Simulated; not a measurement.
Relaxation of [GaCl3]+ (multiplicity 4). Method: r2SCAN/def2-TZVP, unrestricted.

Input:
```yaml
crystal:
  periodic: [false, false, false]
  atoms:
    - { symbol: Ga, position_ang: [0.0157, 0.0087, -0.0002] }
    - { symbol: Cl, position_ang: [-1.7994, -1.0546, -0.2109] }
    - { symbol: Cl, position_ang: [0.1282, 1.9376, -0.7326] }
    - { symbol: Cl, position_ang: [1.6555, -0.8917, 0.9436] }
basis:
  gaussian: { orbitals: def2-TZVP }
hamiltonian:
  xc: r2scan
total_charge: 1
magnetization:
  spin_polarized: true
  initial_magnetization: 3
relax:
  f_tol: 0.004
  max_steps: 150
  escape_saddle: false
```

Output:

```
[...]
the calculation of the forces begins
reference -89934.34573020 eV, -3305.0262458958 hartree; 42, 39 occupied and 117, 120 virtual orbitals, 1136 factors
relax step   6: F+E_penalty+E_count = -89934.34571848 eV  Δ(F+E_penalty+E_count) = -1.676e-1 eV  max|allowed force component| = 6.064e-1 eV/Å  Δτ_max = 0.1937 Å  (142 SCF iters, accepted)
these checks for a lower state are left out or cut short: starts, cluster_reference, orbital_swaps, neighbouring_geometries, increment
integrals: 0.10 GiB planned
1136 factors; their error is unknown
mean field: 0.73 GiB planned
mean field -89934.54718826 eV, -3305.0336493430 hartree, gradient 5.3e-6 eV, S^2 3.764361; 0 other end points of the search recorded, 0 dependent functions left out
the calculation of the forces begins
reference -89934.54719986 eV, -3305.0336497694 hartree; 42, 39 occupied and 117, 120 virtual orbitals, 1136 factors
relax step   7: F+E_penalty+E_count = -89934.54718826 eV  Δ(F+E_penalty+E_count) = -2.015e-1 eV  max|allowed force component| = 7.847e-1 eV/Å  Δτ_max = 0.1983 Å  (80 SCF iters, accepted)
these checks for a lower state are left out or cut short: starts, cluster_reference, orbital_swaps, neighbouring_geometries, increment
integrals: 0.10 GiB planned
1136 factors; their error is unknown
mean field: 0.75 GiB planned
mean field -89934.74736930 eV, -3305.0410058605 hartree, gradient 1.5e-5 eV, S^2 3.763680; 0 other end points of the search recorded, 0 dependent functions left out
the calculation of the forces begins
reference -89934.74738083 eV, -3305.0410062844 hartree; 42, 39 occupied and 117, 120 virtual orbitals, 1136 factors
relax step   8: F+E_penalty+E_count = -89934.74736930 eV  Δ(F+E_penalty+E_count) = -2.002e-1 eV  max|allowed force component| = 5.411e-1 eV/Å  Δτ_max = 0.1946 Å  (66 SCF iters, accepted)
these checks for a lower state are left out or cut short: starts, cluster_reference, orbital_swaps, neighbouring_geometries, increment
integrals: 0.10 GiB planned
1136 factors; their error is unknown
mean field: 0.76 GiB planned
mean field evaluation 320: about -89934.9511 eV, gradient 1.8e-2 eV
mean field -89934.93287788 eV, -3305.0478231752 hartree, gradient 2.1e-5 eV, S^2 3.763219; 0 other end points of the search recorded, 0 dependent functions left out
the calculation of the forces begins
reference -89934.93288934 eV, -3305.0478235961 hartree; 42, 39 occupied and 117, 120 virtual orbitals, 1136 factors
relax step   9: F+E_penalty+E_count = -89934.93287788 eV  Δ(F+E_penalty+E_count) = -1.855e-1 eV  max|allowed force component| = 6.706e-1 eV/Å  Δτ_max = 0.1948 Å  (54 SCF iters, accepted)
these checks for a lower state are left out or cut short: starts, cluster_reference, orbital_swaps, neighbouring_geometries, increment
integrals: 0.11 GiB planned
1136 factors; their error is unknown
mean field: 0.76 GiB planned
mean field -89935.10724940 eV, -3305.0542312103 hartree, gradient 1.8e-5 eV, S^2 3.762719; 0 other end points of the search recorded, 0 dependent functions left out
the calculation of the forces begins
reference -89935.10726080 eV, -3305.0542316293 hartree; 42, 39 occupied and 117, 120 virtual orbitals, 1136 factors
relax step  10: F+E_penalty+E_count = -89935.10724940 eV  Δ(F+E_penalty+E_count) = -1.744e-1 eV  max|allowed force component| = 3.173e-1 eV/Å  Δτ_max = 0.1946 Å  (49 SCF iters, accepted)
these checks for a lower state are left out or cut short: starts, cluster_reference, orbital_swaps, neighbouring_geometries, increment
integrals: 0.11 GiB planned
1136 factors; their error is unknown
mean field: 0.76 GiB planned
mean field -89935.19254903 eV, -3305.0573659139 hartree, gradient 2.5e-5 eV, S^2 3.762808; 0 other end points of the search recorded, 0 dependent functions left out
the calculation of the forces begins
reference -89935.19256052 eV, -3305.0573663361 hartree; 42, 39 occupied and 117, 120 virtual orbitals, 1136 factors
relax step  11: F+E_penalty+E_count = -89935.19254903 eV  Δ(F+E_penalty+E_count) = -8.530e-2 eV  max|allowed force component| = 4.071e-1 eV/Å  Δτ_max = 0.1952 Å  (45 SCF iters, accepted)
these checks for a lower state are left out or cut short: starts, cluster_reference, orbital_swaps, neighbouring_geometries, increment
integrals: 0.11 GiB planned
1136 factors; their error is unknown
mean field: 0.76 GiB planned
mean field -89935.22716310 eV, -3305.0586379576 hartree, gradient 2.5e-5 eV, S^2 3.762338; 0 other end points of the search recorded, 0 dependent functions left out
the calculation of the forces begins
reference -89935.22717450 eV, -3305.0586383764 hartree; 42, 39 occupied and 117, 120 virtual orbitals, 1136 factors
relax step  12: F+E_penalty+E_count = -89935.22716310 eV  Δ(F+E_penalty+E_count) = -3.461e-2 eV  max|allowed force component| = 7.848e-2 eV/Å  Δτ_max = 0.0674 Å  (42 SCF iters, accepted)
these checks for a lower state are left out or cut short: starts, cluster_reference, orbital_swaps, neighbouring_geometries, increment
integrals: 0.11 GiB planned
1136 factors; their error is unknown
mean field: 0.77 GiB planned
mean field evaluation 352: about -89935.2434 eV, gradient 7.4e-2 eV
mean field -89935.22577371 eV, -3305.0585868983 hartree, gradient 3.0e-5 eV, S^2 3.762186; 0 other end points of the search recorded, 0 dependent functions left out
the calculation of the forces begins
reference -89935.22578509 eV, -3305.0585873165 hartree; 42, 39 occupied and 117, 120 virtual orbitals, 1136 factors
relax step  13: F+E_penalty+E_count = -89935.22577371 eV  Δ(F+E_penalty+E_count) = +1.389e-3 eV  max|allowed force component| = 6.445e-2 eV/Å  Δτ_max = 0.0781 Å  (41 SCF iters, rejected (line search))
these checks for a lower state are left out or cut short: starts, cluster_reference, orbital_swaps, neighbouring_geometries, increment
integrals: 0.11 GiB planned
1136 factors; their error is unknown
mean field: 0.77 GiB planned
mean field -89935.22987158 eV, -3305.0587374925 hartree, gradient 2.3e-5 eV, S^2 3.762229; 0 other end points of the search recorded, 0 dependent functions left out
the calculation of the forces begins
reference -89935.22988296 eV, -3305.0587379105 hartree; 42, 39 occupied and 117, 120 virtual orbitals, 1136 factors
relax step  14: F+E_penalty+E_count = -89935.22987158 eV  Δ(F+E_penalty+E_count) = -2.708e-3 eV  max|allowed force component| = 1.204e-2 eV/Å  Δτ_max = 0.0306 Å  (41 SCF iters, accepted)
these checks for a lower state are left out or cut short: starts, cluster_reference, orbital_swaps, neighbouring_geometries, increment
integrals: 0.11 GiB planned
1136 factors; their error is unknown
mean field: 0.77 GiB planned
mean field -89935.22990504 eV, -3305.0587387221 hartree, gradient 1.9e-5 eV, S^2 3.762230; 0 other end points of the search recorded, 0 dependent functions left out
the calculation of the forces begins
reference -89935.22991642 eV, -3305.0587391402 hartree; 42, 39 occupied and 117, 120 virtual orbitals, 1136 factors
relax step  15: F+E_penalty+E_count = -89935.22990504 eV  Δ(F+E_penalty+E_count) = -3.346e-5 eV  max|allowed force component| = 7.996e-3 eV/Å  Δτ_max = 0.0051 Å  (43 SCF iters, accepted)
these checks for a lower state are left out or cut short: starts, cluster_reference, orbital_swaps, neighbouring_geometries, increment
integrals: 0.11 GiB planned
1136 factors; their error is unknown
mean field: 0.77 GiB planned
mean field -89935.22991885 eV, -3305.0587392295 hartree, gradient 1.2e-5 eV, S^2 3.762228; 0 other end points of the search recorded, 0 dependent functions left out
the calculation of the forces begins
reference -89935.22993023 eV, -3305.0587396476 hartree; 42, 39 occupied and 117, 120 virtual orbitals, 1136 factors
relax step  16: F+E_penalty+E_count = -89935.22991885 eV  Δ(F+E_penalty+E_count) = -1.381e-5 eV  max|allowed force component| = 5.569e-4 eV/Å  Δτ_max = 0.0020 Å  (34 SCF iters, accepted)
integrals: 0.11 GiB planned
1136 factors; their error is unknown
mean field: 0.77 GiB planned
mean field evaluation 384: about -89935.2285 eV, gradient 2.0e0 eV
mean field -89935.22991885 eV, -3305.0587392295 hartree, gradient 1.3e-5 eV, S^2 3.762228; 3 other end points of the search recorded, 0 dependent functions left out
the calculation of the forces begins
reference -89935.22993023 eV, -3305.0587396476 hartree; 42, 39 occupied and 117, 120 virtual orbitals, 1136 factors
Total energy: -89935.22993023 eV, -3305.0587396476 hartree
Atom 0 at     0.245277    -0.957873    -0.613507 Å, force    -0.000129     0.000084    -0.000307 eV/Å
Atom 1 at    -1.867070    -0.331227    -0.060599 Å, force    -0.000047     0.000159    -0.000019 eV/Å
Atom 2 at     0.082398     1.485534    -0.417329 Å, force     0.000034    -0.000557     0.000165 eV/Å
Atom 3 at     1.539395    -0.196434     1.091334 Å, force     0.000143     0.000314     0.000162 eV/Å
Dipole moment:     0.076057    -0.228867    -0.198376 e Å
```

Vibrations at the relaxed geometry, end of the output:

```
these checks for a lower state are left out or cut short: stability, starts, cluster_reference, orbital_swaps, neighbouring_geometries, increment
integrals: 0.11 GiB planned
1136 factors; their error is unknown
mean field: 0.77 GiB planned
mean field -89935.22978335 eV, -3305.0587342498 hartree, gradient 2.7e-6 eV, S^2 3.762217; 0 other end points of the search recorded, 0 dependent functions left out
the calculation of the forces begins
reference -89935.22979470 eV, -3305.0587346672 hartree; 42, 39 occupied and 117, 120 virtual orbitals, 1136 factors
Total energy: -89935.22981093 eV, -3305.0587352634 hartree
Atom 0 at     0.245277    -0.957873    -0.613507 Å, force     0.000779     0.000573    -0.000156 eV/Å
Atom 1 at    -1.867070    -0.331227    -0.060599 Å, force    -0.000428     0.000438     0.000255 eV/Å
Atom 2 at     0.082398     1.485534    -0.417329 Å, force    -0.000082    -0.001071     0.000031 eV/Å
Atom 3 at     1.539395    -0.196434     1.091334 Å, force    -0.000269     0.000060    -0.000130 eV/Å
Dipole moment:     0.076077    -0.228829    -0.198348 e Å
Vibrations: 82.47 128.86 179.20 224.88 305.85 335.49 cm⁻¹, zero-point energy 0.077908 eV
```

Outcome: the intended bonds are there, in a shape that is pyramidal, angles summing to 243°, with a short Cl···Cl contact of 2.69 Å; minimum. At this level the state lies 255.3 kJ/mol above the end found at multiplicity 2. <S²> = 3.76. Bonds are judged by distance (1.2 times the sum of covalent radii, 1.32 for bridging hydrogen, 1.5 where pieces are held stiffly; atoms across a flat four-ring of two O, N, S or halogen bridges, and doubly bridged s-block atoms, are not joined).
